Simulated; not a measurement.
Og, configuration [Rn] 5f14 6d10 7s2 7p6 (a chosen configuration; the ground configuration is not known).

All-electron calculation, Dirac Kohn-Sham, HCTH/407, spin-unpolarised, spherical densities, finite nucleus; Fermi nuclear charge, rms radius 6.14 fm (estimated from 0.836 A^(1/3) + 0.57 fm). Program: a radial shooting solver on a logarithmic mesh with Libxc functionals.

Energy parts (Ry):
total: -109727.4227
kinetic: 167621.8192
electron-nucleus: -313976.3937
Hartree: 38241.9722
exchange-correlation: -1614.8204

Orbitals (lengths in bohr, moments of r in powers of bohr):
| orbital | occ. | eigenvalue (Ry) | <1/r> | small-component weight |
|---|---|---|---|---|
| 1s1/2 | 2 | -16279.39 | 214.7 | 2.36e-01 |
| 2s1/2 | 2 | -3401.731 | 58.87 | 5.92e-02 |
| 2p1/2 | 2 | -3337.457 | 60.79 | 6.05e-02 |
| 2p3/2 | 4 | -2252.048 | 30.64 | 4.34e-02 |
| 3s1/2 | 2 | -924.2852 | 20.22 | 2.09e-02 |
| 3p1/2 | 2 | -888.2625 | 20.58 | 2.11e-02 |
| 3p3/2 | 4 | -623.2288 | 12.58 | 1.61e-02 |
| 3d3/2 | 4 | -562.1781 | 12.48 | 1.60e-02 |
| 3d5/2 | 6 | -520.2400 | 11.44 | 1.50e-02 |
| 4s1/2 | 2 | -272.2418 | 8.512 | 8.26e-03 |
| 4p1/2 | 2 | -253.5279 | 8.527 | 8.25e-03 |
| 4p3/2 | 4 | -176.5762 | 5.824 | 6.28e-03 |
| 4d3/2 | 4 | -146.4812 | 5.659 | 6.05e-03 |
| 4d5/2 | 6 | -134.8513 | 5.286 | 5.67e-03 |
| 4f5/2 | 6 | -95.49502 | 5.082 | 5.31e-03 |
| 4f7/2 | 8 | -92.00950 | 4.944 | 5.16e-03 |
| 5s1/2 | 2 | -75.32379 | 3.940 | 3.24e-03 |
| 5p1/2 | 2 | -66.53668 | 3.867 | 3.15e-03 |
| 5p3/2 | 4 | -43.57509 | 2.821 | 2.34e-03 |
| 5d3/2 | 4 | -30.52179 | 2.627 | 2.09e-03 |
| 5d5/2 | 6 | -27.40996 | 2.473 | 1.94e-03 |
| 6s1/2 | 2 | -16.15106 | 1.805 | 1.06e-03 |
| 6p1/2 | 2 | -12.68216 | 1.708 | 9.71e-04 |
| 5f5/2 | 6 | -11.71364 | 2.145 | 1.52e-03 |
| 5f7/2 | 8 | -10.98806 | 2.089 | 1.46e-03 |
| 6p3/2 | 4 | -7.17153 | 1.266 | 6.45e-04 |
| 6d3/2 | 4 | -2.93691 | 1.043 | 4.51e-04 |
| 6d5/2 | 6 | -2.41854 | 0.9723 | 4.00e-04 |
| 7s1/2 | 2 | -2.01237 | 0.7359 | 2.28e-04 |
| 7p1/2 | 2 | -1.09703 | 0.6319 | 1.69e-04 |
| 7p3/2 | 4 | -0.41019 | 0.4269 | 7.80e-05 |

The highest occupied level is 7p3/2 at -5.581 eV. Summed over all electrons, <r^2> = 98.36 bohr^2, which gives a Langevin (diamagnetic) susceptibility term of -77.9 x 10^-6 cm^3/mol.

The calculation behind this took 0.25 s on one thread (processor not recorded).
